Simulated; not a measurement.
The numbers below are computed, except where a source is named.
The selenium ion Se13+, 21 electrons, occupied as [Ar] 3d3.

Code: a radial shooting solver on a logarithmic mesh with Libxc functionals. Model: scalar-relativistic Kohn-Sham, PBE, spin-polarised, spherical densities, point nucleus; open shells are filled with parallel spins first.

Energy parts (eV):
part                       energy
total                  -64025.596
kinetic                 65395.639
electron-nucleus      -145953.461
Hartree                 18575.417
exchange-correlation    -2043.192

Orbitals (lengths in bohr, moments of r in powers of bohr; <r^-3> diverges for s and p1/2):
| orbital | occ. | eigenvalue (eV) | <r^-3> | <1/r> |
|---|---|---|---|---|
| 1s up | 1 | -12903.68 | - | 34.56 |
| 1s down | 1 | -12903.67 | - | 34.56 |
| 2s up | 1 | -2011.348 | - | 7.646 |
| 2s down | 1 | -2006.677 | - | 7.660 |
| 2p up | 3 | -1817.898 | 1228 | 7.482 |
| 2p down | 3 | -1814.416 | 1233 | 7.494 |
| 3s up | 1 | -564.5762 | - | 2.728 |
| 3s down | 1 | -557.9022 | - | 2.713 |
| 3p up | 3 | -502.8712 | 222.1 | 2.617 |
| 3p down | 3 | -496.1143 | 218.6 | 2.600 |
| 3d up | 3 | -406.1361 | 29.80 | 2.439 |
| 3d down | 0 | -398.5029 | 29.46 | 2.425 |
| 4s up | 0 | -246.7300 | - | 1.260 |
| 4s down | 0 | -244.4381 | - | 1.252 |
| 4p up | 0 | -224.8792 | 62.25 | 1.203 |
| 4p down | 0 | -222.6376 | 61.36 | 1.196 |

The highest occupied level is 3d up at -406.14 eV. The density falls to 0.001 e/bohr^3 at r = 1.50 bohr. Spin moment in Bohr magnetons: 3. For comparison, the ionisation energy in NIST's Atomic Spectra Database is 426 eV (theoretical). In exact Kohn-Sham theory the highest level is minus the ionisation energy, but local and semilocal functionals leave it too shallow, through self-interaction and a potential that decays too fast; potentials with the right tail come closer. Summed over all electrons, <r^2> = 3.747 bohr^2, which gives a Langevin (diamagnetic) susceptibility term of -2.97 x 10^-6 cm^3/mol.

Timing: the run behind this needed 0.19 s (wall time) on one thread (processor not recorded).
